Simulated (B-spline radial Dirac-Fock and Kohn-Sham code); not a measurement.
## Np 5p3/2: cross section and angular parameters

System: atomic neptunium, configuration [Rn] 5f4 6d1 7s2; threshold 206.0 eV (tabulated edge). The computed values come from a radial finite-basis atomic code: Dirac-Hartree-Slater photoionisation with a Latter tail; cross sections with all multipoles, angular parameters from the dipole term and its interference with E2.

| hν (eV) | σ (kb) | β | γ | δ |
| --- | --- | --- | --- | --- |
| 304 | 211 | -0.499 | -0.048 | 0.028 |
| 343 | 186 | -0.347 | -0.110 | 0.048 |
| 346 | 185 | -0.334 | -0.112 | 0.050 |
| 400 | 160 | -0.112 | -0.101 | 0.062 |
| 713 | 85.3 | 0.689 | 0.215 | 0.045 |
| 753 | 79.7 | 0.748 | 0.242 | 0.042 |
| 1300 | 38.3 | 1.205 | 0.346 | 0.009 |
| 1330 | 37.0 | 1.219 | 0.344 | 0.008 |
| 1830 | 22.6 | 1.398 | 0.270 | -0.003 |
| 1940 | 20.6 | 1.426 | 0.249 | -0.004 |
| 2984.4 | 10.0 | 1.591 | 0.070 | -0.005 |
| 3390 | 7.99 | 1.628 | 0.021 | -0.003 |
| 4000 | 5.90 | 1.670 | -0.027 | 0.000 |
| 5030 | 3.81 | 1.715 | -0.053 | 0.006 |
| 6000 | 2.69 | 1.742 | -0.031 | 0.011 |
| 7150 | ? | ? | ? | ? |
| 9930 | 0.925 | 1.780 | 0.287 | 0.026 |
| 10900 | 0.750 | 1.780 | 0.390 | 0.028 |
| 13600 | 0.451 | 1.775 | 0.685 | 0.035 |
| 15000 | 0.357 | 1.770 | 0.839 | 0.037 |

**Question.** Give the values at 7150 eV.

**Answer.** σ = 1.88 kb, β = 1.762, γ = 0.034, δ = 0.016.
